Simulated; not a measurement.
`CC(C)(C)[NH][Sn]([CH3])([CH3])[Cl]` + `[F][Ge]([F])([Cl])[Cl]` → `[CH3][Sn]([CH3])([F])[Cl]` + `CC(C)(C)[NH][Ge]([F])([Cl])[Cl]`  (redistribution)

Computed with an electronic-structure code on PBE0-D4/def2-TZVP structures; ΔE is electronic, products minus reactants. CCSD(T)/CBS adds triple-zeta CCSD(T) − MP2 to the extrapolated MP2 energy (def2 sets, frozen cores). Functionals use def2-TZVPP. B3LYP here is the variant with VWN-RPA as its local correlation; programs differ in this. Elements past krypton have def2 core potentials. For Ge, Sn outer-core shells are correlated without core-valence functions, which leaves a few kJ/mol of doubt a bond. Scalar relativity is left out up to krypton. One conformer a species, not always the lowest.

`CC(C)(C)[NH][Sn]([CH3])([CH3])[Cl]`:

```xyz
25

C    -1.523    0.582    0.974
C    -1.280   -0.622    0.076
C    -1.786   -1.885    0.771
C    -2.024   -0.431   -1.246
N     0.159   -0.777   -0.141
Sn    1.495    0.709   -0.383
C     3.224   -0.184   -1.245
C     1.779    1.847    1.390
Cl    0.713    2.287   -1.972
H    -2.584    0.669    1.216
H    -0.967    0.488    1.910
H    -1.228    1.512    0.477
H    -2.863   -1.831    0.951
H    -1.276   -2.023    1.726
H    -1.593   -2.766    0.153
H    -3.101   -0.335   -1.086
H    -1.668    0.464   -1.761
H    -1.859   -1.290   -1.904
H     0.333   -1.535   -0.790
H     2.952   -0.661   -2.186
H     3.639   -0.930   -0.566
H     3.972    0.584   -1.440
H     2.690    2.438    1.299
H     1.864    1.177    2.246
H     0.931    2.515    1.531
```

`[F][Ge]([F])([Cl])[Cl]`:

Cartesian coordinates in Å:
```
F 1.269 0.413 -1.111
Ge 0.040 -0.029 -0.015
F 0.385 -1.627 0.468
Cl -1.811 0.012 -0.999
Cl 0.117 1.232 1.658
```

`[CH3][Sn]([CH3])([F])[Cl]`:

```xyz
11

C     0.284    0.355   -1.863
Sn   -0.567    0.039    0.050
C     0.557   -0.364    1.799
F    -1.556    1.643    0.439
Cl   -2.203   -1.608   -0.152
H     0.989    1.185   -1.819
H     0.795   -0.548   -2.195
H    -0.522    0.595   -2.556
H    -0.132   -0.399    2.642
H     1.290    0.427    1.956
H     1.063   -1.324    1.700
```

`CC(C)(C)[NH][Ge]([F])([Cl])[Cl]`:

Z-matrix (Å, degrees):
```
C
C 1 1.527
H 1 1.092 2 110.7
H 1 1.093 2 110.9 3 -120.3
H 1 1.093 2 110.6 3 120.0
C 2 1.524 1 110.1 3 -179.8
C 2 1.522 1 110.0 3 59.0
N 2 1.471 1 110.9 3 -61.6
H 6 1.092 2 110.6 1 -59.1
H 6 1.091 2 110.5 1 -179.7
H 6 1.094 2 110.8 1 60.3
H 7 1.091 2 111.0 1 -178.9
H 7 1.094 2 111.5 1 -57.5
H 7 1.091 2 109.9 1 61.1
Ge 8 1.791 2 125.2 1 79.3
H 8 1.011 2 113.0 1 -63.3
F 15 1.729 8 113.5 2 -37.0
Cl 15 2.122 8 114.3 2 81.8
Cl 15 2.123 8 108.1 2 -156.0
```

(1) Is it downhill or uphill in electronic energy at CCSD(T)/CBS, and by how much? (Best estimate.)

(2) What do these levels give: PBE, B3LYP, HF/def2-TZVPP, MP2/def2-TZVPP, CCSD(T)/def2-TZVPP, HF/CBS(def2)? (Best estimate.)

Largest T1 diagnostic among the species: 0.012.

Results:

(1) Computed: Downhill: ΔE = -34.3 kJ/mol.

(2) Computed: PBE -40.7, B3LYP -43.3, HF/def2-TZVPP -41.8, MP2/def2-TZVPP -26.5, CCSD(T)/def2-TZVPP -28.4, HF/CBS(def2) -41.7 kJ/mol.

In def2-TZVPP, CCSD(T) changes the Hartree–Fock value by +13.4 kJ/mol (the triples alone add +2.1 kJ/mol) and MP2 changes it by +15.3 kJ/mol. The D4 term adds +3.9 kJ/mol with B3LYP and +2.6 kJ/mol with PBE0; it sums over pairs of atoms, weighted by their polarisabilities, and B3LYP, whose exchange is more repulsive, gets the larger term.

Wall-clock times of runs on species here (5 to 25 atoms): PBE0-D4/def2-TZVPP single point (4 runs), 2.4 to 6.5 s each on 2 to 6 threads, plus one NVIDIA H100 GPU for 2 of the runs; PBE0-D4/def2-TZVP relaxation (4 runs), 8 to 45 s each on 2 to 6 threads, plus one NVIDIA H100 GPU for 3 of the runs; PBE0-D4/def2-TZVP vibrational analysis, 36 s on 4 threads; CCSD(T)/def2-TZVPP single point (4 runs), 6 to 87 s each on 2 to 6 threads, plus one NVIDIA H100 GPU for 3 of the runs. They ran on AMD EPYC 7R13 or Arm Neoverse V2 (where recorded). Some hosts and some GPUs were shared with other jobs. The program was a development build.
